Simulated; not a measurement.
A geometry optimisation was started from the structure below. SiCl3(OH), start shape: square planar, trans Cl/Cl, Cl/O.

```xyz
6

Si    -0.3130     0.0000    -0.1465
O      1.5300     0.0000    -0.1465
H      1.9399     0.0000     0.7326
Cl    -0.3130     2.2179    -0.1465
Cl    -2.5309     0.0000    -0.1465
Cl    -0.3130    -2.2179    -0.1465
```
Charge 0, spin multiplicity 1.

Describe the outcome of relaxing it with B3LYP (VWN5)/def2-TZVP, restricted.

After 15 energy evaluations the energy has fallen by 344.6 kJ/mol and the intended bonds are there, in a shape that is tetrahedral. The end point (Cs): first-order saddle, 163i cm⁻¹. The lowest imaginary mode moves mainly H3. The symmetry of the start probably held the run here.
Followed downhill from there, the structure relaxes by a further 1.51 kJ/mol and now the bonds are those of the previous point, in a shape that is tetrahedral (now against before: another conformation, Cl–Si–O–H torsions 60/180° against 0/120°). The end point (Cs): minimum.

Final geometry:
Bond lengths (Å): Si1–O2 1.622, Si1–Cl4 2.030, Si1–Cl5 2.046, Si1–Cl6 2.046, O2–H3 0.962; angles (°): O2–Si1–Cl4 106.5, O2–Si1–Cl5 111.2, O2–Si1–Cl6 111.2, Cl4–Si1–Cl5 110.0, Cl4–Si1–Cl6 110.0, Cl5–Si1–Cl6 107.9, Si1–O2–H3 119.2.

Bonds are judged by distance (1.2 times the sum of covalent radii, 1.32 for bridging hydrogen, 1.5 where pieces are held stiffly; atoms across a flat four-ring of two O, N, S or halogen bridges, and doubly bridged s-block atoms, are not joined).
